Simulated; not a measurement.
Harmonic frequencies (cm⁻¹) at PBE0-D4/def2-TZVP from the program: 28, 66, 81, 327, 599, 694, 725, 744, 785, 878, 917, 954, 980, 1132, 2165, 2208, 2254, 2275.

Each molecule was computed in one conformer, which needn't be the lowest.

Which molecule is it?
A. `O[Si](O)(O)[S]`•
B. `F[SiH2]O[SiH2]`•
C. `C[B][SeH]`•
D. `OB(O)[S]`•

B.

Wall-clock times of runs on species here: PBE0-D4/def2-TZVP vibrational analysis (4 runs), 68 s to 4.1 min each. They ran on 2 to 4 threads of Arm Neoverse V1 or Arm Neoverse V2 (where recorded). Some shared hosts; development build.
